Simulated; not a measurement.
C₄H₁₆F₂MnN₄⁻, that is trans-MnF2(en)2 with one electron more. Charge -1, multiplicity 5. Geometry r2SCAN-D4/def2-SVP, that of the neutral sextet; atoms count from 1.

```xyz
27

Mn   -0.032   -0.133    0.198
F     0.754   -1.728   -0.684
F    -0.853    1.318    1.273
N    -1.974   -1.358    0.347
C    -3.067   -0.418    0.092
C    -2.852    0.307   -1.231
N    -1.564    0.992   -1.230
H    -1.869   -2.058   -0.391
H    -2.117   -1.860    1.223
H    -4.068   -0.894    0.079
H    -3.033    0.325    0.908
H    -2.866   -0.427   -2.060
H    -3.717    0.983   -1.392
H    -1.500    1.626   -0.414
H    -1.408    1.505   -2.096
N     1.902    0.606   -0.973
C     3.054    0.639   -0.079
C     2.896   -0.397    1.028
N     1.651   -0.174    1.766
H     1.767   -0.354   -1.342
H     1.997    1.272   -1.737
H     4.021    0.446   -0.589
H     3.130    1.649    0.369
H     2.806   -1.394    0.564
H     3.801   -0.376    1.667
H     1.599    0.757    2.187
H     1.542   -0.853    2.518
```

Single mean-field runs in def2-TZVP are fitted with def2-universal-jkfit. The charge -1 quintet is spin-contaminated (final ⟨S²⟩ up to 6.99, 6.00 for a pure state). The highest occupied level of the charge -1 quintet lies above zero (up to 2.72 eV). By energy differences it is unbound by 1.59 eV (vertical, against the charge 0 sextet, at PBE0-D4/def2-TZVP) and held by the finite basis.

(1) Estimate the Mulliken populations from the PBE0/def2-TZVP orbitals of the program.

(2) Where does the spin sit?

(3) And the Mayer bond orders between heavy atoms (over 0.3)?

Answers

(1) 
| atom | charge (e) | spin (α − β) | d electrons |
| --- | --- | --- | --- |
| Mn1 | 0.07 | 4.05 | 5.26 |
| F2 | -0.66 | 0.03 | – |
| F3 | -0.66 | 0.03 | – |
| N4 | -0.37 | 0.11 | – |
| C5 | 0.00 | 0.09 | – |
| C6 | 0.03 | 0.14 | – |
| N7 | -0.41 | 0.08 | – |
| H8 | 0.21 | -0.03 | – |
| H9 | 0.09 | -0.16 | – |
| H10 | 0.06 | 0.00 | – |
| H11 | 0.11 | -0.03 | – |
| H12 | -0.01 | -0.09 | – |
| H13 | 0.04 | -0.03 | – |
| H14 | 0.28 | 0.00 | – |
| H15 | 0.09 | -0.12 | – |
| N16 | -0.41 | 0.08 | – |
| C17 | 0.04 | 0.14 | – |
| C18 | 0.00 | 0.08 | – |
| N19 | -0.36 | 0.11 | – |
| H20 | 0.28 | 0.00 | – |
| H21 | 0.09 | -0.12 | – |
| H22 | 0.04 | -0.03 | – |
| H23 | -0.01 | -0.09 | – |
| H24 | 0.11 | -0.03 | – |
| H25 | 0.06 | 0.00 | – |
| H26 | 0.21 | -0.03 | – |
| H27 | 0.09 | -0.16 | – |
Mulliken values depend strongly on the basis.

(2) Summed by element: Mn 4.05, F 0.07, N 0.38, C 0.45, H -0.93, of 4 unpaired in all. Largest on single atoms: Mn1 4.05, H27 -0.16, H9 -0.16.

(3) Mn1–F2 0.46 (1.98 Å); Mn1–F3 0.46 (1.98 Å); N4–C5 0.99 (1.46 Å); C5–C6 1.06 (1.52 Å); C6–N7 1.08 (1.46 Å); N16–C17 1.08 (1.46 Å); C17–C18 1.06 (1.52 Å); C18–N19 0.99 (1.46 Å).
